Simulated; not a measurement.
Values are calculated unless marked as measured or tabulated.
Isoelectronic series with 82 electrons, all held in the configuration [Hg] 6p2, which need not be the ground one along the series. Code: a radial shooting solver on a logarithmic mesh with Libxc functionals. Model: Dirac Kohn-Sham, PBE, spin-unpolarised, spherical densities, point nucleus; open shells are shared between the two j in proportion to 2j + 1. Total energies (hartree) and mean radii <r> (bohr):

ion    E (hartree)  6p3/2  6p1/2
Pb     -20928.5642  3.540  3.022
Po2+   -22246.7726  2.555  2.300
Rn4+   -23617.5743  2.144  1.953
Ra6+   -25042.2565  1.886  1.725
Th8+   -26522.3170  1.699  1.557
U10+   -28059.4515  1.555  1.425
Pu12+  -29655.5657  1.439  1.318
Cm14+  -31312.7992  1.342  1.227
Cf16+  -33033.5584  1.259  1.149
Fm18+  -34820.5594  1.188  1.081

Cost: 10 timed runs behind this took 0.34 to 0.4 s of wall time each (median 0.36 s), on one thread (processor not recorded).
